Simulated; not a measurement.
Task: Successive ionisation energies (eV) of one element, from differences of total energies of ions in their ground configurations, starting at charge 0: 10.698, 18.935, 27.894, 37.425, 47.438, 75.082, 87.756, 132.89, 152.90, 173.52, 194.70, 216.42, 238.64, 261.35, 284.52, 308.13, 332.16, 451.95, 479.61, 507.58, 535.83, 564.36. Calculated with a radial shooting solver on a logarithmic mesh with Libxc functionals: Dirac Kohn-Sham, PBE, spin-unpolarised, spherical densities, point nucleus; open shells are shared between the two j in proportion to 2j + 1. Which element is it?

Result: Astatine (Z = 85). The first species listed is At in [Hg] 6p5, the last At21+ in [Kr] 4d10 4f14 5s2 5p2.

Run times: 23 timed runs behind this needed 0.2 to 5.5 s of wall time each (median 0.23 s), on one thread (processor not recorded).
